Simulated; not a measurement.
Trial structure: Dimethyl telluride (intended: SMILES C[Te]C), torsions set: C1-Te2-C3-H7 = 120 deg, H4-C1-Te2-C3 = 60 deg.

```xyz
9

C      1.3514     0.5394     0.6565
Te    -0.1833     1.2932    -0.6852
C     -1.3471    -0.5399    -0.6609
H      1.8242    -0.3329     0.2236
H      2.1004     1.3010     0.8237
H      0.8964     0.2722     1.6002
H     -2.3340    -0.3152    -0.2781
H     -0.8717    -1.2735    -0.0200
H     -1.4362    -0.9445    -1.6600
```
Charge 0, spin multiplicity 1.

Level of theory: B3LYP (VWN5)/def2-TZVP with def2 ECPs, restricted as run.

After 22 energy evaluations the energy has fallen by 1.22 kcal/mol and the intended bonds are there. The end point (C2v): minimum. The set torsions now read -180, 61°.

Final geometry:
```xyz
9

C      1.4062     0.5011     0.5618
Te    -0.3970     1.3692    -0.2596
C     -1.3993    -0.5247    -0.5574
H      1.8665    -0.1547    -0.1731
H      2.0797     1.3247     0.7910
H      1.1705    -0.0435     1.4728
H     -2.3753    -0.3039    -0.9855
H     -1.5241    -1.0291     0.3977
H     -0.8270    -1.1392    -1.2479
```

Bonds are judged by distance (1.2 times the sum of covalent radii, 1.32 for bridging hydrogen, 1.5 where pieces are held stiffly; atoms across a flat four-ring of two O, N, S or halogen bridges, and doubly bridged s-block atoms, are not joined).
